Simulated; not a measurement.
Results of a calculation; reference values are marked as such.
Question: Spin polarisation of the 5f2 shell in Pa. Start: [Rn] 5f(up 1, down 1) 6d(up 0.5, down 0.5) 7s2; electrons of 5f are moved from spin down to spin up, other shells keep equal spins. Code: a radial shooting solver on a logarithmic mesh with Libxc functionals. Model: scalar-relativistic Kohn-Sham, PBEsol, spin-polarised, spherical densities, point nucleus. Estimate the energy gained and the exchange splitting at a moment of 2 Bohr magnetons.

Answer: At moment 2 the spin-polarisation energy is -0.491 eV and the 5f exchange splitting 0.980 eV, that is 0.490 eV per Bohr magneton; E = -I m^2/4 would give I = 0.491 eV.

Run times: of two timed runs behind this, the shorter needed 0.3 s of wall time and the longer 0.31 s, on one thread (processor not recorded).
